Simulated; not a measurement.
The same ligand exchange along the group Al, Ga, In.

Gas-phase electronic energies from the program, PBE0-D4/def2-TZVP geometries. CBS: MP2 limit from def2 TZ/QZ plus the TZ coupled-cluster correction, frozen cores. This one scheme is used for every species. Double bonds are as drawn, so ΔE can hold a change between cis and trans. DFT in def2-TZVPP. def2 core potentials past Kr. For Ga, Ge, In outer-core shells are correlated without core-valence functions, which leaves a few kJ/mol of doubt a bond. Scalar relativity is left out up to krypton. One conformer a species, not always the lowest.

```json
{"reaction": "`[Cl][AlH][GeH3]` + `CC=N` → `C/C=[N]\\[GeH3]` + `[AlH2][Cl]`", "ωB97X-V (kJ/mol)": "37", "HF/CBS(def2) (kJ/mol)": "31", "PBE0-D4 (kJ/mol)": "49", "B2PLYP (kJ/mol)": "38", "CCSD(T)/CBS(def2) (kJ/mol)": "39"}
{"reaction": "`[Cl][GaH][GeH3]` + `CC=N` → `C/C=[N]\\[GeH3]` + `[Cl][GaH2]`", "ωB97X-V (kJ/mol)": "48", "HF/CBS(def2) (kJ/mol)": "43", "PBE0-D4 (kJ/mol)": "58", "B2PLYP (kJ/mol)": "50", "CCSD(T)/CBS(def2) (kJ/mol)": "51"}
{"reaction": "`[Cl][InH][GeH3]` + `CC=N` → `C/C=[N]\\[GeH3]` + `[Cl][InH2]`", "ωB97X-V (kJ/mol)": "62", "HF/CBS(def2) (kJ/mol)": "60", "PBE0-D4 (kJ/mol)": "71", "B2PLYP (kJ/mol)": "67", "CCSD(T)/CBS(def2) (kJ/mol)": "68"}
```

Largest T1 diagnostic: 0.014, for `[Cl][InH2]`.

Wall-clock times of runs on species here (4 to 11 atoms): PBE0-D4/def2-TZVPP single point (8 runs), 0.5 to 4.2 s each; PBE0-D4/def2-TZVP vibrational analysis (7 runs), 2.9 s to 2.5 min each. They ran on 2 to 4 threads of various AMD EPYC and Arm Neoverse processors (where recorded). Some hosts were shared, and the program was a development build.
